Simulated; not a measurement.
Reactions of C2HFTe (`FC#C[TeH]`).

Computed with an electronic-structure code on PBE0-D4/def2-TZVP structures; ΔE is electronic, products minus reactants. CBS: MP2 limit from def2 TZ/QZ plus the TZ coupled-cluster correction, frozen cores. This one scheme is used for every species. def2 core potentials past Kr. For Ge, Sb, Te outer-core shells are correlated without core-valence functions, which leaves a few kJ/mol of doubt a bond. Scalar relativity is left out up to krypton. Each species was taken in one conformer, which may not be the lowest.

Q: Order these by ΔE at CCSD(T)/CBS, lowest first. (Best estimate.)
A. `FC#C[TeH]` + `CBN` → `CB(N)[TeH]` + `C#CF`
B. `FC#C[TeH]` + `BCBCl` → `ClB[TeH]` + `BCC#CF`
C. `FC#C[TeH]` + `[SbH3]` → `[SbH2][TeH]` + `C#CF`
D. `FC#C[TeH]` + `COC([SiH3])=S` → `COC(=S)[TeH]` + `FC#C[SiH3]`
E. `FC#C[TeH]` + `C[O][GeH3]` → `[GeH3][O]C[TeH]` + `C#CF`
F. `FC#C[TeH]` + `O[Si](O)(O)F` → `O[Si](O)(O)[TeH]` + `FC#CF`
G. `FC#C[TeH]` + `[SiH3][SiH2]CS` → `[SiH3][SiH2]C[TeH]` + `FC#CS`
H. `FC#C[TeH]` + H₂ → `C#C[TeH]` + H–F

A: H (-1.74 eV), C (-1.13 eV), A (-0.80 eV), D (-0.62 eV), B (-0.38 eV), G (-0.06 eV), E (+0.07 eV), F (+2.55 eV).

Largest T1 diagnostic: 0.017, for `COC([SiH3])=S`.

Wall-clock times of runs on species here: PBE0-D4/def2-TZVP vibrational analysis (17 runs), 0.15 s to 2.5 min each. They ran on 2 to 4 threads of various AMD EPYC and Arm Neoverse processors (where recorded). Some shared hosts; development build.
